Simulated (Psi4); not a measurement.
Nuclear repulsion and electron count by hand

System: Br2Si (SMILES Br[Si]Br), singlet, geometry from GFN2-xTB. Level: R2SCAN/def2-SVP (Psi4). Sums are taken with unrounded values, so a last digit can differ.

Coordinates (Å):

```
atom         x         y         z
----  --------  --------  --------
Si1   -0.02307  -0.00442   1.20708
Br2    0.95296  -1.45163  -0.22861
Br3   -0.94374   1.45339  -0.25422
```

Task: Work out the nuclear repulsion energy and the numbers of alpha and beta electrons.

Result: In atomic units each pair adds Z_i Z_j / r_ij, with r in bohr (1 bohr = 0.529177 Å).
| pair | r (Å) | r (bohr) | Z_i Z_j | term (Eh) |
|---|---|---|---|---|
| Si1-Br2 | 2.2601 | 4.2710 | 490 | 114.7259 |
| Si1-Br3 | 2.2601 | 4.2710 | 490 | 114.7259 |
| Br2-Br3 | 3.4695 | 6.5564 | 1225 | 186.8416 |
The sum is 416.2934 Eh; Psi4 gives 416.2934 Eh. The atomic numbers add up to 84, so at charge +0 there are 84 electrons; multiplicity 1 means 0 unpaired, so 42 alpha and 42 beta.
